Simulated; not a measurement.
Results of a calculation; reference values are marked as such.
Lv I, 116 electrons, occupied as [Rn] 5f14 6d10 7s2 7p4 (a chosen configuration; the ground configuration is not known).

Code: a radial shooting solver on a logarithmic mesh with Libxc functionals. Model: scalar-relativistic Kohn-Sham, PBE, spin-unpolarised, spherical densities, point nucleus; hard spherical wall at 6 bohr.

Energy parts (eV):
total: -1412459.30
kinetic: 1997176.15
electron-nucleus: -3882970.60
Hartree: 493335.77
exchange-correlation: -20000.63

Orbitals (lengths in bohr, moments of r in powers of bohr; <r^-3> diverges for s and p1/2; r(90%) holds 90 % of the orbital's charge):
orbital  occ.  eigenvalue (eV)  r(90%)  <r^-3>      <r^4>
1s          2        -214643.8  0.0174       -  4.720e-08
2s          2        -44567.90  0.0605       -  5.591e-06
2p          6        -32099.77  0.0654  138900  7.705e-06
3s          2        -12043.11   0.148       -  0.0002029
3p          6        -8744.653   0.168   37170  0.0003329
3d         10        -6980.261   0.160    3060  0.0002728
4s          2        -3510.072   0.305       -   0.003782
4p          6        -2449.177   0.352   10970   0.006670
4d         10        -1779.145   0.372   855.4   0.008148
4f         14        -1176.235   0.363   200.7   0.007233
5s          2        -950.4897   0.588       -    0.05320
5p          6        -595.5110   0.696    3220     0.1039
5d         10        -347.9410   0.794   224.9     0.1737
6s          2        -192.8007    1.17       -     0.8337
5f         14        -123.9346   0.955   40.54     0.3609
6p          6         -92.6019    1.49   710.8      2.163
6d         10         -24.7429    2.07   33.23      8.141
7s          2         -20.6199    2.80       -      26.54
7p          4          -3.7558    4.06   71.24      107.9
7d          0           6.5303    4.80   3.633      241.8
6f          0          10.4435    4.72  0.4703      207.0

The highest occupied level is 7p at -3.756 eV. The pressure on the wall is 4.79 GPa. Summed over all electrons, <r^2> = 89.97 bohr^2, which gives a Langevin (diamagnetic) susceptibility term of -71.3 x 10^-6 cm^3/mol.

Cost: the run behind this took 0.14 s of wall time on one thread (processor not recorded).
